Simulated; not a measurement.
```yaml
crystal:
  periodic: [false, false, false]
  atoms:
    - {symbol: Ni, position_ang: [0.001085, -0.007636, -0.013914]}
    - {symbol: N, position_ang: [-0.311504, 0.117068, 3.874394]}
    - {symbol: H, position_ang: [0.249920, -1.499658, 4.784491]}
    - {symbol: H, position_ang: [-2.125649, 0.424347, 4.485128]}
    - {symbol: H, position_ang: [0.750930, 1.513883, 4.697971]}
    - {symbol: O, position_ang: [0.351367, -0.101648, -3.925249]}
    - {symbol: H, position_ang: [-1.004114, -0.231424, -5.152914]}
    - {symbol: H, position_ang: [1.928848, -0.029944, -4.857270]}
    - {symbol: O, position_ang: [3.900159, 0.237318, -0.023512]}
    - {symbol: H, position_ang: [5.037076, -1.154406, 0.341629]}
    - {symbol: H, position_ang: [4.874098, 1.775280, 0.196468]}
    - {symbol: O, position_ang: [-3.852046, -0.273051, -0.622080]}
    - {symbol: H, position_ang: [-4.863492, -1.799575, -0.532295]}
    - {symbol: H, position_ang: [-5.029754, 1.130938, -0.675214]}
    - {symbol: O, position_ang: [-0.232906, 3.876113, -0.398558]}
    - {symbol: H, position_ang: [-0.515604, 5.243906, 0.788676]}
    - {symbol: H, position_ang: [-0.110418, 4.648840, -2.057178]}
    - {symbol: O, position_ang: [0.306807, -3.901855, -0.174456]}
    - {symbol: H, position_ang: [0.519000, -4.726279, -1.798920]}
    - {symbol: H, position_ang: [0.126196, -5.242197, 1.062765]}
basis:
  gaussian: {orbitals: def2-mTZVP}
total_charge: 1
magnetization: {spin_polarized: true, initial_magnetization: 1}
hamiltonian: {xc: {name: r2SCAN}}
scf: {omitted_lower_state_checks: [starts]}
```

```sh
$ dft run in.yaml --threads 2 --pin off --events-out ev --progress --plain --max-ram 22528MiB --backend cuda --devices 0, --max-vram 18GiB
```

It prints (some lines left out):

```
Functional definition: r2SCAN
1834 factors; their error is unknown
mean field evaluation 1: about -52779.8227 eV, gradient 1.9e2 eV
mean field evaluation 2: about -50743.8967 eV, gradient 4.5e2 eV
mean field evaluation 4: about -52595.4710 eV, gradient 1.5e2 eV
mean field evaluation 8: about -52916.3429 eV, gradient 4.4e0 eV
mean field evaluation 16: about -52920.3738 eV, gradient 1.0e0 eV
mean field evaluation 32: about -52920.3823 eV, gradient 2.6e-1 eV
mean field -52920.38513805 eV, -1944.7882830979 hartree, gradient 9.6e-6 eV, S^2 6.979583; 0 other end points of the search recorded, 0 dependent functions left out
reference -52920.38518641 eV, -1944.7882848751 hartree; 44, 43 occupied and 167, 168 virtual orbitals, 1834 factors
Total energy: -52920.38518641 eV, -1944.7882848751 hartree
Checks for a lower state left out: starts
```

In this input the coordinates are in bohr but typed as ångström. The calculation finished and met its thresholds. The result belongs to that input, not to the species as meant.

The charge 1 doublet is spin-contaminated (final ⟨S²⟩ up to 6.98, 0.75 for a pure state).

Timing: the run behind this (20 atoms in its input) took 21 s (wall time) on one NVIDIA H100 GPU, with 2 threads of AMD EPYC 7R13. The host and GPU were shared with other jobs. The program was a development build.
